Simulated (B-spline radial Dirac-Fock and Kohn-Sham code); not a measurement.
The M5 (3d5/2) hole of bohrium ions: width and yield against charge

The computed values come from a radial B-spline solver: independent-particle radiative and Coulomb Auger rates from relativistic LDA hole-state orbitals, with Dirac-Fock energies. Tabulated ground configurations, configuration averages; single configurations, so decays that open only by mixing (as 1s 2s² with 1s 2p² in Be-like ions) are missing and such tiny yields are far too low.

```csv
ion,configuration,radiative (eV),non-radiative (eV),yield
Bh,[Rn] 5f14 6d5 7s2,0.447,5.17,0.0796
Bh⁺,[Rn] 5f14 6d4 7s2,0.447,5.17,0.0796
Bh²⁺,[Rn] 5f14 6d4 7s1,0.447,5.17,0.0796
Bh³⁺,[Rn] 5f14 6d4,0.447,5.17,0.0796
Bh⁴⁺,[Rn] 5f14 6d3,0.447,5.17,0.0796
Bh⁵⁺,[Rn] 5f14 6d2,0.447,5.17,0.0797
Bh⁶⁺,[Rn] 5f14 6d1,0.448,5.17,0.0798
Bh⁷⁺,[Rn] 5f14,0.448,5.16,0.0799
```
